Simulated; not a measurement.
## Nudged elastic band run: C$_{4}$H$_{11}$AlClF

Input file:

```yaml
crystal:
  periodic: [false, false, false]
  atoms:
    - { symbol: Al, position_ang: [-0.009224, 0.229039, -0.161532] }
    - { symbol: F, position_ang: [-0.129388, 0.515859, 1.561767] }
    - { symbol: C, position_ang: [1.778952, 0.540532, -0.9256] }
    - { symbol: H, position_ang: [1.911226, -0.159965, -1.773813] }
    - { symbol: H, position_ang: [1.786095, 1.549247, -1.386177] }
    - { symbol: C, position_ang: [2.952596, 0.405462, 0.064271] }
    - { symbol: H, position_ang: [3.928643, 0.584429, -0.423553] }
    - { symbol: H, position_ang: [2.866189, 1.124296, 0.897513] }
    - { symbol: H, position_ang: [2.990999, -0.604206, 0.509356] }
    - { symbol: C, position_ang: [-1.744332, 0.120445, -1.086845] }
    - { symbol: H, position_ang: [-2.426868, -0.513264, -0.487867] }
    - { symbol: H, position_ang: [-2.204191, 1.129895, -1.077974] }
    - { symbol: C, position_ang: [-1.656185, -0.406309, -2.533515] }
    - { symbol: H, position_ang: [-2.644858, -0.432388, -3.028008] }
    - { symbol: H, position_ang: [-0.997992, 0.222387, -3.160431] }
    - { symbol: H, position_ang: [-1.250936, -1.433918, -2.568616] }
    - { symbol: Cl, position_ang: [0.255504, -2.184118, 0.983136] }
    - { symbol: H, position_ang: [0.073869, -1.061423, 1.725287] }
basis:
  gaussian: { orbitals: "6-31G*" }
hamiltonian:
  xc: pbe
  dispersion: d4
neb:
  order_check: false
  images: 7
  f_tol: 0.05
  max_iterations: 60
  final_atoms:
    - { symbol: Al, position_ang: [0.07641045, -0.10235862, -0.29865487] }
    - { symbol: F, position_ang: [-0.14106168, 0.43669534, 1.63553883] }
    - { symbol: C, position_ang: [1.81600062, 0.62431492, -0.87048709] }
    - { symbol: H, position_ang: [2.03728517, 0.20395357, -1.87280059] }
    - { symbol: H, position_ang: [1.70793543, 1.71530528, -1.03620686] }
    - { symbol: C, position_ang: [2.9960265, 0.34565583, 0.08187115] }
    - { symbol: H, position_ang: [3.9496844, 0.74170856, -0.31335644] }
    - { symbol: H, position_ang: [2.83829597, 0.81016761, 1.0719773] }
    - { symbol: H, position_ang: [3.13073612, -0.73729738, 0.24916086] }
    - { symbol: C, position_ang: [-1.69488906, 0.10269014, -1.13427725] }
    - { symbol: H, position_ang: [-2.46107246, -0.35343001, -0.47790241] }
    - { symbol: H, position_ang: [-1.95433713, 1.17825574, -1.20076202] }
    - { symbol: C, position_ang: [-1.76196842, -0.54028672, -2.53790297] }
    - { symbol: H, position_ang: [-2.75913961, -0.4228356, -3.00095408] }
    - { symbol: H, position_ang: [-1.02997504, -0.0894954, -3.23333146] }
    - { symbol: H, position_ang: [-1.55032854, -1.62453398, -2.49752529] }
    - { symbol: Cl, position_ang: [0.29396599, -2.11612035, 0.72410937] }
    - { symbol: H, position_ang: [-0.01346971, -0.54638893, 1.83890283] }
  initial_path:
    images:
      - { positions_ang: [[-0.009224, 0.229039, -0.161532], [-0.129388, 0.515859, 1.561767], [1.778952, 0.540532, -0.9256], [1.911226, -0.159965, -1.773813], [1.786095, 1.549247, -1.386177], [2.952596, 0.405462, 0.064271], [3.928643, 0.584429, -0.423553], [2.866189, 1.124296, 0.897513], [2.990999, -0.604206, 0.509356], [-1.744332, 0.120445, -1.086845], [-2.426868, -0.513264, -0.487867], [-2.204191, 1.129895, -1.077974], [-1.656185, -0.406309, -2.533515], [-2.644858, -0.432388, -3.028008], [-0.997992, 0.222387, -3.160431], [-1.250936, -1.433918, -2.568616], [0.255504, -2.184118, 0.983136], [0.073869, -1.061423, 1.725287]] }
      - { positions_ang: [[-0.00881705, 0.17663523, -0.12217754], [-0.10454294, 0.4033172, 1.68013473], [1.76146966, 0.40017209, -0.93661181], [1.94070881, -0.38850287, -1.60848187], [1.73676166, 1.27848655, -1.52956544], [2.90488449, 0.48485422, 0.00715353], [3.86607203, 0.4637063, -0.3398921], [2.90105382, 1.26352562, 0.50595687], [2.83606461, -0.22053438, 0.59547438], [-1.73389213, 0.09410257, -1.06712262], [-2.38896874, -0.61095486, -0.55693129], [-2.22828266, 1.07437088, -0.99080143], [-1.59445138, -0.29276257, -2.52489888], [-2.56434644, -0.38298192, -3.0366699], [-1.02247485, 0.43463787, -3.06847704], [-1.08687605, -1.24271486, -2.60954062], [0.20751005, -2.22845026, 0.94953625], [0.05822611, -1.08090681, 1.78031377]] }
      - { positions_ang: [[-0.0084101, 0.12423147, -0.08282309], [-0.07969788, 0.29077539, 1.79850246], [1.74398732, 0.25981218, -0.94762361], [1.97019163, -0.61704074, -1.44315073], [1.68742832, 1.00772611, -1.67295387], [2.85717297, 0.56424643, -0.04996393], [3.80350106, 0.3429836, -0.25623119], [2.93591864, 1.40275525, 0.11440073], [2.68113023, 0.16313725, 0.68159275], [-1.72345227, 0.06776013, -1.04740023], [-2.35106947, -0.70864572, -0.62599559], [-2.25237431, 1.01884675, -0.90362885], [-1.53271777, -0.17921615, -2.51628276], [-2.48383489, -0.33357584, -3.04533179], [-1.0469577, 0.64688875, -2.97652308], [-0.9228161, -1.05151172, -2.65046524], [0.15951611, -2.27278253, 0.91593649], [0.04258321, -1.10039062, 1.83534055]] }
      - { positions_ang: [[-0.00800315, 0.0718277, -0.04346863], [-0.05485282, 0.17823359, 1.91687019], [1.72650499, 0.11945227, -0.95863542], [1.99967444, -0.84557861, -1.2778196], [1.63809497, 0.73696566, -1.81634231], [2.80946146, 0.64363865, -0.1070814], [3.74093009, 0.2222609, -0.17257029], [2.97078346, 1.54198487, -0.2771554], [2.52619584, 0.54680887, 0.76771113], [-1.7130124, 0.0414177, -1.02767785], [-2.31317021, -0.80633657, -0.69505988], [-2.27646597, 0.96332263, -0.81645628], [-1.47098415, -0.06566972, -2.50766665], [-2.40332333, -0.28416976, -3.05399369], [-1.07144055, 0.85913962, -2.88456912], [-0.75875616, -0.86030857, -2.69138987], [0.11152216, -2.31711479, 0.88233674], [0.02694032, -1.11987443, 1.89036732]] }
      - { positions_ang: [[-0.00759621, 0.01942393, -0.00411418], [-0.03000776, 0.06569179, 2.03523793], [1.70902265, -0.02090764, -0.96964723], [2.02915726, -1.07411647, -1.11248846], [1.58876163, 0.46620521, -1.95973074], [2.76174994, 0.72303086, -0.16419887], [3.67835913, 0.1015382, -0.08890939], [3.00564829, 1.6812145, -0.66871153], [2.37126146, 0.9304805, 0.8538295], [-1.70257254, 0.01507527, -1.00795547], [-2.27527094, -0.90402743, -0.76412418], [-2.30055763, 0.9077985, -0.72928371], [-1.40925054, 0.0478767, -2.49905053], [-2.32281177, -0.23476368, -3.06265558], [-1.0959234, 1.07139049, -2.79261516], [-0.59469621, -0.66910543, -2.73231449], [0.06352821, -2.36144706, 0.84873698], [0.01129743, -1.13935824, 1.9453941]] }
      - { positions_ang: [[0.01340546, -0.01102171, -0.07774935], [-0.05777124, 0.15844268, 1.93531315], [1.73576714, 0.140398, -0.94485719], [2.03118923, -0.75459896, -1.3025665], [1.61855508, 0.77848023, -1.72884977], [2.82031908, 0.6286871, -0.10268136], [3.74619045, 0.26158079, -0.14502115], [2.96381021, 1.46345277, -0.23353932], [2.56113012, 0.51353603, 0.70266234], [-1.70065167, 0.03697898, -1.03953591], [-2.32172132, -0.76637808, -0.69256874], [-2.2140025, 0.97541281, -0.84715328], [-1.49743001, -0.09916415, -2.50876364], [-2.43189373, -0.28178166, -3.04723021], [-1.07943631, 0.78116902, -2.90279423], [-0.83360429, -0.90796257, -2.67361719], [0.12113766, -2.30011538, 0.81758008], [0.00510564, -0.99111591, 1.91877128]] }
      - { positions_ang: [[0.03440712, -0.04146735, -0.15138452], [-0.08553472, 0.25119357, 1.83538838], [1.76251163, 0.30170364, -0.92006716], [2.03322121, -0.43508145, -1.49264453], [1.64834853, 1.09075524, -1.4979688], [2.87888822, 0.53434335, -0.04116386], [3.81402176, 0.42162338, -0.20113291], [2.92197213, 1.24569105, 0.20163288], [2.75099879, 0.09659156, 0.55149518], [-1.6987308, 0.0588827, -1.07111636], [-2.3681717, -0.62872872, -0.62101329], [-2.12744738, 1.04302712, -0.96502286], [-1.58560948, -0.24620501, -2.51847675], [-2.54097569, -0.32879964, -3.03180483], [-1.06294922, 0.49094755, -3.01297331], [-1.07251237, -1.1468197, -2.61491989], [0.1787471, -2.2387837, 0.78642317], [-0.00108614, -0.84287358, 1.89214846]] }
      - { positions_ang: [[0.05540879, -0.07191299, -0.22501969], [-0.1132982, 0.34394446, 1.7354636], [1.78925613, 0.46300928, -0.89527713], [2.03525319, -0.11556394, -1.68272256], [1.67814198, 1.40303026, -1.26708783], [2.93745736, 0.43999959, 0.02035364], [3.88185308, 0.58166597, -0.25724468], [2.88013405, 1.02792933, 0.63680509], [2.94086745, -0.32035291, 0.40032802], [-1.69680993, 0.08078642, -1.1026968], [-2.41462208, -0.49107936, -0.54945785], [-2.04089225, 1.11064143, -1.08289244], [-1.67378895, -0.39324586, -2.52818986], [-2.65005765, -0.37581762, -3.01637946], [-1.04646213, 0.20072607, -3.12315238], [-1.31142046, -1.38567684, -2.55622259], [0.23635655, -2.17745202, 0.75526627], [-0.00727793, -0.69463126, 1.86552564]] }
      - { positions_ang: [[0.07641045, -0.10235862, -0.29865487], [-0.14106168, 0.43669534, 1.63553883], [1.81600062, 0.62431492, -0.87048709], [2.03728517, 0.20395357, -1.87280059], [1.70793543, 1.71530528, -1.03620686], [2.9960265, 0.34565583, 0.08187115], [3.9496844, 0.74170856, -0.31335644], [2.83829597, 0.81016761, 1.0719773], [3.13073612, -0.73729738, 0.24916086], [-1.69488906, 0.10269014, -1.13427725], [-2.46107246, -0.35343001, -0.47790241], [-1.95433713, 1.17825574, -1.20076202], [-1.76196842, -0.54028672, -2.53790297], [-2.75913961, -0.4228356, -3.00095408], [-1.02997504, -0.0894954, -3.23333146], [-1.55032854, -1.62453398, -2.49752529], [0.29396599, -2.11612035, 0.72410937], [-0.01346971, -0.54638893, 1.83890283]] }
```

Launched with:

```bash
$ dft run input.yaml --threads 4 --pin off --max-ram 5120MiB --backend cpu --events-out ev --progress --plain --runs-dir out
```

Output, in part (warnings, iteration lines, the closing report on the highest movable image, with atoms numbered from 0):

```
NEB end point (image 0): max|allowed force component| = 1.793e-2 eV/Å (the criterion of neb.relax_end_points is 1.000e-2)
NEB end point (image 8): max|allowed force component| = 2.020e-2 eV/Å (the criterion of neb.relax_end_points is 1.000e-2)
NEB iter   1: max|band force component| = 3.267e1 eV/Å  barrier→ = 10.8590 eV  barrier← = 10.9305 eV  Δτ_max = 0.2000 Å  (268 SCF iters)
NEB iter   2: max|band force component| = 6.029e0 eV/Å  barrier→ = 1.9762 eV  barrier← = 2.0476 eV  Δτ_max = 0.2000 Å  (218 SCF iters)
NEB iter   3: max|band force component| = 3.155e0 eV/Å  barrier→ = 0.5539 eV  barrier← = 0.6254 eV  Δτ_max = 0.1983 Å  (202 SCF iters)
NEB iter   4: max|band force component| = 9.570e-1 eV/Å  barrier→ = 0.2172 eV  barrier← = 0.2886 eV  Δτ_max = 0.2000 Å  (203 SCF iters)
NEB iter   5: max|band force component| = 6.281e-1 eV/Å  barrier→ = 0.2666 eV  barrier← = 0.3380 eV  Δτ_max = 0.2000 Å  (213 SCF iters)
NEB iter   6: max|band force component| = 7.656e-1 eV/Å  barrier→ = 0.2184 eV  barrier← = 0.2899 eV  Δτ_max = 0.0996 Å  (207 SCF iters)
NEB iter   7: max|band force component| = 7.619e-1 eV/Å  barrier→ = 0.1494 eV  barrier← = 0.2209 eV  Δτ_max = 0.0994 Å  (207 SCF iters)
NEB iter   8: max|band force component| = 1.434e0 eV/Å  barrier→ = 0.1747 eV  barrier← = 0.2462 eV  Δτ_max = 0.0501 Å  (205 SCF iters)
NEB iter   9: max|band force component| = 5.036e-1 eV/Å  barrier→ = 0.1369 eV  barrier← = 0.2084 eV  Δτ_max = 0.1006 Å  (202 SCF iters)
NEB iter  10: max|band force component| = 5.349e-1 eV/Å  barrier→ = 0.0736 eV  barrier← = 0.1451 eV  Δτ_max = 0.0500 Å  (203 SCF iters)
NEB iter  11: max|band force component| = 1.656e-1 eV/Å  barrier→ = 0.0494 eV  barrier← = 0.1208 eV  CI = image 4  Δτ_max = 0.1007 Å  (210 SCF iters)
NEB iter  12: max|band force component| = 1.227e0 eV/Å  barrier→ = 0.0241 eV  barrier← = 0.0955 eV  CI = image 4  Δτ_max = 0.0501 Å  (201 SCF iters)
NEB iter  13: max|band force component| = 2.767e-1 eV/Å  barrier→ = 0.0192 eV  barrier← = 0.0906 eV  CI = image 2  Δτ_max = 0.1006 Å  (206 SCF iters)
NEB iter  14: max|band force component| = 1.671e-1 eV/Å  barrier→ = 0.0208 eV  barrier← = 0.0922 eV  CI = image 2  Δτ_max = 0.1002 Å  (202 SCF iters)
NEB iter  15: max|band force component| = 1.412e-1 eV/Å  barrier→ = 0.0280 eV  barrier← = 0.0995 eV  CI = image 2  Δτ_max = 0.0500 Å  (205 SCF iters)
NEB iter  16: max|band force component| = 8.325e-2 eV/Å  barrier→ = 0.0275 eV  barrier← = 0.0989 eV  CI = image 2  Δτ_max = 0.0502 Å  (207 SCF iters)
NEB iter  17: max|band force component| = 1.088e-1 eV/Å  barrier→ = 0.0274 eV  barrier← = 0.0989 eV  CI = image 2  Δτ_max = 0.0250 Å  (205 SCF iters)
NEB iter  18: max|band force component| = 1.591e-1 eV/Å  barrier→ = 0.0269 eV  barrier← = 0.0983 eV  CI = image 2  Δτ_max = 0.0125 Å  (208 SCF iters)
NEB iter  19: max|band force component| = 4.231e-2 eV/Å  barrier→ = 0.0266 eV  barrier← = 0.0980 eV  CI = image 2  Δτ_max = 0.0250 Å  (205 SCF iters)
NEB iter  20: max|band force component| = 7.256e-2 eV/Å  barrier→ = 0.0260 eV  barrier← = 0.0974 eV  CI = image 2  Δτ_max = 0.0502 Å  (30 SCF iters)
NEB iter  21: max|band force component| = 3.706e-2 eV/Å  barrier→ = 0.0249 eV  barrier← = 0.0963 eV  CI = image 2  Δτ_max = 0.0992 Å  (206 SCF iters)
NEB iter  22: max|band force component| = 2.929e-1 eV/Å  barrier→ = 0.0227 eV  barrier← = 0.0941 eV  CI = image 2  Δτ_max = 0.1006 Å  (28 SCF iters)
NEB iter  23: max|band force component| = 1.055e-1 eV/Å  barrier→ = 0.0206 eV  barrier← = 0.0920 eV  CI = image 2  Δτ_max = 0.2000 Å  (200 SCF iters)
NEB iter  24: max|band force component| = 3.442e-1 eV/Å  barrier→ = 0.0182 eV  barrier← = 0.0897 eV  CI = image 2  Δτ_max = 0.1008 Å  (196 SCF iters)
NEB iter  25: max|band force component| = 1.147e-1 eV/Å  barrier→ = 0.0174 eV  barrier← = 0.0889 eV  CI = image 2  Δτ_max = 0.1481 Å  (200 SCF iters)
NEB iter  26: max|band force component| = 1.126e-1 eV/Å  barrier→ = 0.0170 eV  barrier← = 0.0884 eV  CI = image 2  Δτ_max = 0.2000 Å  (201 SCF iters)
NEB iter  27: max|band force component| = 1.520e-1 eV/Å  barrier→ = 0.0163 eV  barrier← = 0.0878 eV  CI = image 2  Δτ_max = 0.0626 Å  (202 SCF iters)
NEB iter  28: max|band force component| = 1.324e-1 eV/Å  barrier→ = 0.0161 eV  barrier← = 0.0875 eV  CI = image 2  Δτ_max = 0.1002 Å  (204 SCF iters)
NEB iter  29: max|band force component| = 2.190e-1 eV/Å  barrier→ = 0.0158 eV  barrier← = 0.0872 eV  CI = image 2  Δτ_max = 0.0502 Å  (203 SCF iters)
NEB iter  30: max|band force component| = 4.985e-2 eV/Å  barrier→ = 0.0156 eV  barrier← = 0.0870 eV  CI = image 2  Δτ_max = 0.0237 Å  (204 SCF iters)
NEB iter  31: max|band force component| = 7.045e-2 eV/Å  barrier→ = 0.0153 eV  barrier← = 0.0868 eV  CI = image 2  Δτ_max = 0.0483 Å  (30 SCF iters)
NEB iter  32: max|band force component| = 2.282e-2 eV/Å  barrier→ = 0.0151 eV  barrier← = 0.0865 eV  CI = image 2  Δτ_max = 0.0000 Å  (422 SCF iters)
Total energy: -26148.08542180 eV, -960.9244154424 hartree
Atom 0 at     0.016326     0.154334    -0.209114 Å, force     0.000298     0.001343     0.000047 eV/Å
Atom 1 at    -0.150974     0.465814     1.581690 Å, force     0.000615     0.001435     0.002796 eV/Å
Atom 2 at     1.800174     0.641973    -0.881968 Å, force    -0.000351     0.000566     0.001957 eV/Å
Atom 3 at     1.953676     0.121648    -1.848378 Å, force     0.000483    -0.000338    -0.000099 eV/Å
Atom 4 at     1.784851     1.720930    -1.138576 Å, force     0.000240    -0.000184    -0.000279 eV/Å
Atom 5 at     2.974356     0.345449     0.071067 Å, force     0.000049     0.000885    -0.001190 eV/Å
Atom 6 at     3.946876     0.634977    -0.368011 Å, force     0.000025    -0.000372     0.000240 eV/Å
Atom 7 at     2.871971     0.891890     1.025164 Å, force    -0.000508     0.000470    -0.000261 eV/Å
Atom 8 at     3.032287    -0.729054     0.317444 Å, force    -0.000094     0.000007     0.000348 eV/Å
Atom 9 at    -1.720058     0.167053    -1.134254 Å, force     0.001925     0.001614     0.000488 eV/Å
Atom 10 at    -2.480906    -0.293894    -0.475812 Å, force    -0.000596     0.000699    -0.000564 eV/Å
Atom 11 at    -2.046650     1.217074    -1.273702 Å, force     0.000564    -0.000533    -0.002362 eV/Å
Atom 12 at    -1.688598    -0.558840    -2.495402 Å, force    -0.001882    -0.001032     0.000491 eV/Å
Atom 13 at    -2.670287    -0.532630    -3.003435 Å, force     0.000057    -0.000824     0.000226 eV/Å
Atom 14 at    -0.955692    -0.105482    -3.186973 Å, force     0.000299    -0.000934     0.000653 eV/Å
Atom 15 at    -1.413065    -1.622570    -2.380715 Å, force    -0.000104    -0.000310     0.001879 eV/Å
Atom 16 at     0.219094    -2.066384     0.871810 Å, force    -0.001227     0.003396    -0.003789 eV/Å
Atom 17 at     0.006718    -0.826286     1.656565 Å, force     0.000207    -0.005888    -0.000580 eV/Å
Dipole moment:    -0.018130     0.160608    -0.136653 e Å
```

The forces met the threshold. The band force fell under the threshold earlier too, but the program's further tests of the path sent the band on. A vibrational analysis at the climbing image gives one clearly imaginary mode, 252i cm⁻¹: a first-order saddle point. The orbitals stay closed-shell, which can raise the energy where a bond breaks towards radicals; this wasn't checked here.

Final band (atoms are numbered from 1 in the order of the input):

```
image  path coordinate (Å)  energy (eV)  Cl17–H18 (Å)  F2–H18 (Å)
    0                 0.00        0.000          1.36        1.60
    1                 0.49       -0.002          1.36        1.60
    2                 0.98        0.015          1.48        1.30
    3                 1.18       -0.019          1.66        1.12
    4                 1.37       -0.062          1.85        1.03
    5                 1.57       -0.070          1.94        1.01
    6                 1.77       -0.072          1.95        1.01
    7                 1.96       -0.073          1.95        1.01
    8                 2.15       -0.071          1.95        1.01
```

The run took 8.8 min on 4 threads of Arm Neoverse V1, with other jobs on the host, peak memory 0.22 GiB.
